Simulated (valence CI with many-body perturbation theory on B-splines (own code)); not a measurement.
Values are calculated unless marked as measured or tabulated.
**No96+: what the settings do**

Method: relativistic CI+MBPT: four valence electrons over a frozen Dirac-Fock core [He], radial functions for each j: 6 s, 6 p, 5 d, 3 f, 1 g, with the one-electron correlation potential Σ1, the two-electron term Σ2, the three-electron term Σ3, Breit, model QED; selected CI, second order for the rest, scaled by the run's own slope (own B-spline code, finite nucleus).

No measured spectrum was set against this ion. As an estimate, large intervals hold to a few tenths of a per cent, small ones and those within an open d or f shell to about a per cent.

The reference run has the lowest level (2s^2 2p1/2^2) J=0 and an ionisation energy of 40497.3 eV. Its largest variational space holds 7324 state functions.

Levels are named by their leading jj configuration (3d3/2^4 stands for four electrons in 3d with j = 3/2), which in mixed levels can hold well under half, so a name can repeat and another be missing. Letters in brackets count levels of one name in rising energy.

Changed runs:
A. screening of Σ1 on → off
B. box radius (bohr) 0.60173 → 2.57
C. selection threshold (hartree) 2e-08 → 2e-07
D. start configuration 2s2 2p2 → 2s2 2p3 (bad on purpose)

Excitation energies of the reference run in × 10³ cm⁻¹, and shifts in cm⁻¹:

```tsv
Level	Reference	A	B	C
(2s^2 2p1/2 2p3/2) J=1	54362	+1.6	+58	0
(2s^2 2p1/2 2p3/2) J=2	54471	+1.6	+59	0
(2s 2p1/2^2 2p3/2) J=2	58583	-1.0	+507	+0.1
(2s 2p1/2^2 2p3/2) J=1	59722	-1.0	+514	+0.2
(2s^2 2p3/2^2) J=2	109466	+3.2	+123	0
(2s^2 2p3/2^2) J=0	110298	+3.2	+124	+0.1
(2s 2p1/2 2p3/2^2) J=2 [a]	112705	+0.6	+537	+0.1
(2s 2p1/2 2p3/2^2) J=3	113053	+0.5	+546	0
(2s 2p1/2 2p3/2^2) J=0	114063	+0.6	+537	0
(2s 2p1/2 2p3/2^2) J=1 [a]	114337	+0.5	+555	0
(2s 2p1/2 2p3/2^2) J=2 [b]	114344	+0.6	+551	0
(2s 2p1/2 2p3/2^2) J=1 [b]	114407	+0.6	+551	0
Ionisation energy (eV)	40497.3	-0.0005	+0.0074	0
```

Run D: It gave no result: the electrons of core and valence do not add up to the charge. The program said: "core and valence hold 7 electrons, the ion has 6".

Cost: 4 of the runs behind this took 5.3 to 6.2 s of wall time each, on one thread of Intel Xeon Platinum 8488C (Sapphire Rapids). The hosts were shared with other jobs.
